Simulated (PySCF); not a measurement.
**NMR parameters of [Cu(OH)2]-**

[Cu(OH)2]-, [CuH2O2]-, point group C2h.

Cartesian coordinates in Å; atom numbers follow the order of the lines, from 1:
```xyz
5

Cu   -0.0025   -0.0012    0.0000
O     0.0063    0.0014    1.8297
H    -0.4054    0.8459    2.0511
O    -0.0120   -0.0042   -1.8297
H     0.4135   -0.8419   -2.0512
```

Total charge -1.

GIAO calculations in PySCF 2.14 on the PBE0-D3(BJ)/def2-SVP structure: isolated species, non-relativistic, equivalent atoms averaged; basis pcSseg-1 (pcSseg-2 on Cu).

**Question.** Give the isotropic shieldings (ppm) with B3LYP, PBE, PBE0.

**Answer.** 
```
             atoms                         environment  B3LYP    PBE   PBE0
               Cu1                    Cu bonded to 2 O   -228   -358   -145
             O2/O4              oxygen bonded to Cu, H  437.1  424.8  438.9
             H3/H5  hydrogen on an oxygen bonded to Cu  36.18  36.08  35.99
HOMO–LUMO gap (eV)                                   –   5.36   3.10   5.99
```

**Question.** And the chemical shifts, against references computed in the same way?

**Answer.** 
| atoms | nucleus, reference | B3LYP | PBE | PBE0 |
| --- | --- | --- | --- | --- |
| O2/O4 | 17O, H2O | -103.0 | -90.1 | -104.3 |
| H3/H5 | 1H, TMS | -4.79 | -4.88 | -4.72 |

**Question.** Which part of the shielding of Cu1 depends on the functional?

**Answer.** Diamagnetic: B3LYP 2406, PBE 2406, PBE0 2406 ppm; paramagnetic: B3LYP -2633, PBE -2764, PBE0 -2551 ppm. The diamagnetic part, set mainly by inner electrons, hardly moves; the paramagnetic part goes with low-lying magnetically allowed excitations and carries the spread.

**Question.** What couplings does PBE/pcJ-1 (pcSseg-1 on Cu) give?

**Answer.** 1J(O2,H3) = -46.8, 2J(O2,O4) = -6.3 Hz (averaged over equivalent pairs; isotopes 17O, 1H).

Experimental scales use liquid or dissolved standards, which lie at an offset from isolated H2O (liquid H2O: subtract about 36 ppm).

Wall time of the runs with 5 atoms in the input: B3LYP/pcSseg-1 Cu:pcSseg-2 NMR shielding, 4.6 s; PBE0/pcSseg-1 Cu:pcSseg-2 NMR shielding, 6.8 s; PBE/pcJ-1 Cu:pcSseg-1 indirect spin-spin coupling, 7.7 s; PBE/pcSseg-1 Cu:pcSseg-2 NMR shielding, 8.2 s. They ran on one thread (processor not recorded). This isn't a like-for-like benchmark.
